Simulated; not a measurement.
The numbers below are computed, except where a source is named.
Problem. Coulomb parameter of the 6d shell of the dubnium ion Db3+ in the model configuration [Rn] 5f14 6d0.5 7s1.5, as a second difference U = [E(n + 0.25) + E(n - 0.25) - 2 E(n)] / (0.25)^2 with all orbitals relaxed. "Bare": the charge of the atom changes with n. "Screened": the 7s shell takes up the change at fixed total charge, which measures U(6d,6d) + U(7s,7s) - 2 U(6d,7s). Code: a radial shooting solver on a logarithmic mesh with Libxc functionals. Model: scalar-relativistic Kohn-Sham, r2SCAN, spin-unpolarised, spherical densities, finite nucleus; meta-GGA in the generalised Kohn-Sham scheme; Fermi nuclear charge, rms radius 5.96 fm (estimated from 0.836 A^(1/3) + 0.57 fm). Estimate both.

Solution. U(bare) = 10.498 eV, U(screened by 7s) = 0.018 eV, against the Slater integral F0(6d,6d) = 12.240 eV with frozen orbitals.

Cost: 5 timed runs behind this took 0.19 to 0.21 s of wall time each (median 0.2 s), on one thread (processor not recorded).
